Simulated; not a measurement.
Isolated molecules relaxed with PBE0-D4/def2-TZVP; ΔE leaves out vibrations. CBS: MP2 limit from def2 TZ/QZ plus the TZ coupled-cluster correction, frozen cores. This one scheme is used for every species. Functionals use def2-TZVPP. Each species was taken in one conformer, which may not be the lowest.

Consider the ligand exchange at the Si–C bond: `BC(C=O)[SiH2]Cl` + CH₃OH → `CO[SiH2]Cl` + `BCC=O`.

`BC(C=O)[SiH2]Cl`:

Cartesian coordinates in Å:
```
B -1.233 0.081 -1.110
C 0.139 -0.269 -0.487
C 1.233 0.735 -0.695
O 1.122 1.911 -0.479
Si -0.181 -0.403 1.379
Cl 1.603 -0.845 2.295
H -1.486 1.203 -1.422
H -2.049 -0.783 -1.244
H 0.460 -1.289 -0.732
H 2.189 0.315 -1.072
H -1.113 -1.523 1.632
H -0.685 0.868 1.935
```

CH₃OH:

```xyz
6

C     0.155   -0.204   -0.248
O     0.064    0.553    0.937
H     1.175   -0.583   -0.308
H    -0.038    0.398   -1.144
H    -0.528   -1.063   -0.248
H    -0.827    0.900    1.010
```

`CO[SiH2]Cl`:

Z-matrix (Å, degrees):
```
C
O 1 1.412
H 1 1.090 2 108.0
H 1 1.094 2 110.9 3 -119.3
H 1 1.096 2 111.5 3 119.3
Si 2 1.626 1 124.4 3 -170.8
Cl 6 2.057 2 111.0 1 -62.5
H 6 1.474 2 106.8 1 179.2
H 6 1.483 2 111.2 1 55.3
```

`BCC=O`:

```xyz
9

B     0.405    1.072   -0.629
C    -0.133    0.164    0.514
C    -0.182   -1.289    0.172
O     0.395   -2.149    0.777
H     0.879    2.139   -0.377
H     0.290    0.735   -1.771
H    -1.180    0.529    0.548
H     0.308    0.333    1.497
H    -0.783   -1.533   -0.732
```

```tsv
level	ΔE (kJ/mol)	difference from CCSD(T)/CBS
PBE-D4	-80.5	10.1
PBE0-D4	-83.8	6.8
PBE	-85.7	4.9
r2SCAN	-92.6	-2.0
PBE0	-88.4	2.2
MP2/def2-TZVPP	-88.3	2.3
CCSD/def2-TZVPP	-93.9	-3.3
MP2/def2-QZVPP	-89.6	1.0
SCS-MP2/def2-QZVPP	-95.5	-4.9
HF/CBS(def2)	-120.1	-29.5
CCSD(T)/CBS	-90.6	0
```

Largest T1 diagnostic among the species: 0.014.

The D4 term adds +8.3 kJ/mol with B3LYP and +4.7 kJ/mol with PBE0; it sums over pairs of atoms, weighted by their polarisabilities, and B3LYP, whose exchange is more repulsive, gets the larger term. In def2-TZVPP, CCSD(T) changes the Hartree–Fock value by +28.8 kJ/mol (the triples alone add +4.5 kJ/mol) and MP2 changes it by +29.8 kJ/mol.

B3LYP here is the variant with VWN-RPA as its local correlation; programs differ in this.

CCSD(T)/CBS has its own doubt, a few kJ/mol and more with outer-core shells, so smaller differences from it don't rank the levels.

Wall times of runs on species here (6 to 12 atoms): PBE-D4/def2-TZVPP single point (4 runs), 1.4 to 3.9 s each on 2 to 4 threads; PBE0-D4/def2-TZVPP single point (4 runs), 1.2 to 5.5 s each on 2 to 4 threads; MP2/def2-QZVPP single point (3 runs), 16 to 48 s each on 2 to 4 threads; PBE0-D4/def2-TZVP relaxation (4 runs), 6 to 90 s each on 2 to 4 threads; PBE0-D4/def2-TZVP vibrational analysis (3 runs), 29 s to 2 min each on 2 threads; CCSD(T)/def2-QZVPP single point, 87 s on 2 threads. They ran on Arm Neoverse V1 or Arm Neoverse V2 (where recorded). Some hosts were shared, so the times are rough. The program was a development build.
